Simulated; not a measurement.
Input file:

```yaml
crystal:
  periodic: [false, false, false]
  atoms:
    - { symbol: B, position_ang: [0.0, 0.0, 0.0] }
    - { symbol: C, position_ang: [0.0, 0.0, 1.95] }
    - { symbol: H, position_ang: [-0.9996, -0.3092, 2.3205] }
    - { symbol: H, position_ang: [0.7676, -0.7111, 2.3205] }
    - { symbol: H, position_ang: [0.232, 1.0203, 2.3205] }
    - { symbol: O, position_ang: [1.2211, 0.0, -0.705] }
    - { symbol: H, position_ang: [1.5209, -0.9519, -0.8599] }
    - { symbol: H, position_ang: [-1.0305, 0.0, -0.595] }
    - { symbol: F, position_ang: [-0.2075, -1.5233, 0.5108] }
    - { symbol: H, position_ang: [-0.149, -1.0941, 1.5278] }
basis:
  gaussian: { orbitals: "6-31G*" }
hamiltonian:
  xc: pbe0
  dispersion: d4
relax:
  f_tol: 0.15
  max_steps: 25
  restrain:
    - { distance: [0, 8], at: 1.32, k: 30.0 }
    - { distance: [9, 1], at: 1.11, k: 30.0 }
    - { distance: [0, 1], at: 2.8, k: 30.0 }
    - { distance: [9, 8], at: 2.12, k: 30.0 }
```

Launched with:

```bash
$ dft run input.yaml --threads 1 --pin off --max-ram 2048MiB --backend cpu --events-out ev --progress --plain --runs-dir out
```

Hardware: 1 thread of Arm Neoverse V1, on a shared host.

Task: Roughly how long does this run take, and how much memory?

Result: 56 s, with a peak of 0.16 GiB, for 18 ionic steps.
